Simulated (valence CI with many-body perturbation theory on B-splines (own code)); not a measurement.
The numbers below are computed, except where a source is named.
## Cf²⁶⁺ in three bases

Method: relativistic CI+MBPT: four valence electrons over a frozen Dirac-Fock core [Xe] 4f14, radial functions for each j: 7 s, 7 p, 8 d, 6 f, 4 g, 1 h, with the one-electron correlation potential Σ1, the two-electron term Σ2, the three-electron term Σ3, Breit, model QED; selected CI, second order for the rest, scaled by the run's own slope (own B-spline code, finite nucleus).

No measured spectrum was set against this ion. As an estimate, large intervals hold to a few tenths of a per cent, small ones and those within an open d or f shell to about a per cent. Only levels of the ground parity were solved; by the run's estimate the other parity begins above the list, which can be wrong where configurations are misplaced.

The reference run has the lowest level (5d3/2^4) J=0 and an ionisation energy of 746.278 eV. Its largest variational space holds 18315 state functions.

Levels are named by their leading jj configuration (3d3/2^4 stands for four electrons in 3d with j = 3/2), which in mixed levels can hold well under half, so a name can repeat and another be missing. Letters in brackets count levels of one name in rising energy.

Changed runs:
A. basis 6 s, 6 p, 5 d, 5 f, 1 g
B. basis 5 s, 5 p, 4 d, 4 f

Excitation energies of the reference run in cm⁻¹, and shifts in cm⁻¹:

```csv
Level,Reference,A,B
(5d3/2^3 5d5/2) J=1,112935,-244,-521
(5d3/2^3 5d5/2) J=4,139343,-32,+390
(5d3/2^3 5d5/2) J=2,142389,-128,+316
(5d3/2^3 5d5/2) J=3,149136,-77,+544
(5d3/2^2 5d5/2^2) J=0 [a],244554,-259,-555
(5d3/2^2 5d5/2^2) J=2 [a],245585,-252,-91
(5d3/2^2 5d5/2^2) J=4 [a],251758,-248,-166
(5d3/2^2 5d5/2^2) J=3 [a],253719,-280,-88
(5d3/2^2 5d5/2^2) J=5,263893,-148,+398
(5d3/2^2 5d5/2^2) J=1,270857,-148,+519
(5d3/2^2 5d5/2^2) J=6,271693,-67,+694
(5d3/2^2 5d5/2^2) J=3 [b],278312,-86,+913
Ionisation energy (eV),746.278,-0.070,-0.150
```

Timing: 3 timed runs behind this took 85 s to 2.1 min of wall time each, on one thread of Arm Neoverse N1. The hosts were shared, so the times are rough.
